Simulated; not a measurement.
`Cl[SiH2]Cl` + `CS[Si](F)(Cl)Cl` → `F[Si](Cl)(Cl)S[SiH2]Cl` + `CCl`  (formal exchange of groups at the Si–Cl bond)

Program: an electronic-structure code. Geometries: PBE0-D4/def2-TZVP. ΔE: electronic, gas phase. CBS: MP2 limit from def2 TZ/QZ plus the TZ coupled-cluster correction, frozen cores. This one scheme is used for every species. DFT in def2-TZVPP. B3LYP here is the variant with VWN-RPA as its local correlation; programs differ in this. One conformer a species, not always the lowest.

| level | ΔE (kJ/mol) |
| --- | --- |
| r2SCAN-D4 | 49.8 |
| B3LYP-D4 | 47.2 |
| B2PLYP | 53.2 |
| B3LYP | 54.8 |
| HF/def2-TZVPP | 58.8 |
| MP2/def2-TZVPP | 50.4 |
| MP2/def2-QZVPP | 50.2 |
| HF/CBS(def2) | 59.1 |

Q: What does CCSD(T)/CBS give? (Estimate.)

A: Computed: +49.2 kJ/mol. The listed levels differ from it by 0.6, -2.0, 4.0, 5.6, 9.6, 1.2, 1.0, 9.9 kJ/mol.

Largest T1 diagnostic among the species: 0.011.

In def2-TZVPP, CCSD(T) changes the Hartree–Fock value by −9.2 kJ/mol (the triples alone add −2.0 kJ/mol) and MP2 changes it by −8.5 kJ/mol. The D4 term adds −7.5 kJ/mol with B3LYP and −4.4 kJ/mol with PBE0; it sums over pairs of atoms, weighted by their polarisabilities, and B3LYP, whose exchange is more repulsive, gets the larger term.

CCSD(T)/CBS has its own doubt, a few kJ/mol and more with outer-core shells, so smaller differences from it don't rank the levels.

Wall-clock times of runs on species here (5 to 9 atoms): PBE0-D4/def2-TZVPP single point (4 runs), 1.3 to 9 s each on 2 to 4 threads, plus one NVIDIA H100 GPU for one of the runs; CCSD(T)/def2-QZVPP single point, 28 s on 2 threads. They ran on AMD EPYC 7R13 or Arm Neoverse V2 (where recorded). Some hosts and some GPUs were shared with other jobs. The program was a development build.
